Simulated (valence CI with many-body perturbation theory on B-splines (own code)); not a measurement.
## Db56+ in brief

Computed by valence CI with perturbative core correlation (CI+MBPT): three valence electrons over a frozen Dirac-Fock core [Kr] 4d10, radial functions for each j: 7 s, 7 p, 7 d, 7 f, 4 g, 2 h, with the one-electron correlation potential Σ1, the two-electron term Σ2, the three-electron term Σ3, Breit, model QED; selected CI, second order for the rest, scaled by the run's own slope (own B-spline code, finite nucleus).

The last digits are not significant, and no measured levels were compared; by estimate large intervals hold to a few tenths of a per cent, small ones and those within an open d or f shell to about a per cent. The list stops below the first excitations out of the core. The start configuration was taken from a lighter ion of the sequence.

Levels are named by their leading jj configuration (3d3/2^4 stands for four electrons in 3d with j = 3/2), which in mixed levels can hold well under half, so a name can repeat and another be missing.

Rates and lifetimes use the calculated energies. Strong lines usually hold to 10 to 20 %, long lifetimes can be off by a factor of two.

(1) What is the ground level?

(2) How well does LS coupling describe the low levels?

(3) Name the longest-lived excited levels whose lifetime is computed, and their main decay.

(4) What is the ionisation energy?

Answers

(1) (4f5/2^3) J=9/2, composition 56 % 4f3 4I° + 35 % 4f3 2H° + 7 % 4f3 2G°, g = 0.817.

(2) Among the lowest 20 levels the leading LS term, summed over configurations, holds 50 % on average. For single configurations the figures are 50 % in LS and 97 % in jj coupling. Terms mix most in the J = 3/2 level at 37.66 eV, where the leading one holds 35 %.

(3) (4f5/2^3) J=5/2 at 15.08 eV lives 21.6 ms, mostly by M1 to (4f5/2^3) J=3/2. The lifetime of (4f5/2^3) J=3/2 is too uncertain to give, and may be longer.

(4) 3346.3 eV.

The calculation behind this needed 54 s (wall time) on one thread of Intel Xeon at 2.3 GHz. The host was shared, so the time is rough.
